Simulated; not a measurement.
Reactions of `CO[SiH2][CH](F)[InH2]`.

Gas-phase electronic energies from the program, PBE0-D4/def2-TZVP geometries. CCSD(T)/CBS is the MP2 limit (def2-TZVPP, def2-QZVPP) plus CCSD(T) − MP2 in def2-TZVPP, frozen cores. This one scheme is used for every species, atoms too. No spin–orbit coupling; open shells (•) take unrestricted orbitals. Spin–orbit coupling would lower the free atoms: a little for C, F, O, Si; strongly for In. def2 core potentials past Kr. For Ge, In outer-core shells are correlated without core-valence functions, so the limit isn't a true one: a few kJ/mol of doubt a bond, and 10 to 20 or more in all where bonds break to atoms. Scalar relativity is left out up to krypton. Each species was taken in one conformer, which may not be the lowest. Close contacts that the SMILES don't draw, and that count in the energies: In···O 2.47 Å in `CO[SiH2][CH](F)[InH2]`.

**Question.** Order these by ΔE at CCSD(T)/CBS, lowest first. (Best estimate.)
A. `CO[SiH2][CH](F)[InH2]` + H₂ → `CO[SiH2]CF` + `[InH3]`
B. `CO[SiH2][CH](F)[InH2]` + `CCO` → `CC[O][InH2]` + `CO[SiH2]CF`
C. `CO[SiH2][CH](F)[InH2]` + `[NH2][GeH3]` → `CO[SiH2][NH][GeH3]` + `F[CH2][InH2]`
D. `CO[SiH2][CH](F)[InH2]` + `OBF` → `FB[O][InH2]` + `CO[SiH2]CF`
E. `CO[SiH2][CH](F)[InH2]` + PH₃ → `CO[SiH2]P` + `F[CH2][InH2]`
F. `CO[SiH2][CH](F)[InH2]` + `[BH2][AlH2]` → `CO[SiH2][BH][AlH2]` + `F[CH2][InH2]`
G. `CO[SiH2][CH](F)[InH2]` → 2 C• + F• + 8 H• + In• + O• + Si•
H. `CO[SiH2][CH](F)[InH2]` + `F[SiH3]` → `CO[SiH2][SiH3]` + `F[CH](F)[InH2]`

**Answer.** D (-56.7 kJ/mol), C (-43.7 kJ/mol), B (-28.1 kJ/mol), A (-2.6 kJ/mol), E (+13.5 kJ/mol), F (+42.6 kJ/mol), H (+230.0 kJ/mol), G (+4665.6 kJ/mol).

Largest T1 diagnostic: 0.016, for `CC[O][InH2]`.

Wall-clock times of runs on species here (2 to 14 atoms): PBE0-D4/def2-TZVPP single point (18 runs), 0.05 to 15 s each on 2 to 4 threads, plus one NVIDIA H100 GPU for 2 of the runs; PBE0-D4/def2-TZVP vibrational analysis (14 runs), 0.15 s to 5.3 min each on 2 to 4 threads, plus one NVIDIA H100 GPU for one of the runs. They ran on various AMD EPYC, Arm Neoverse and Intel Xeon processors (where recorded). Some hosts and some GPUs were shared with other jobs. The program was a development build.
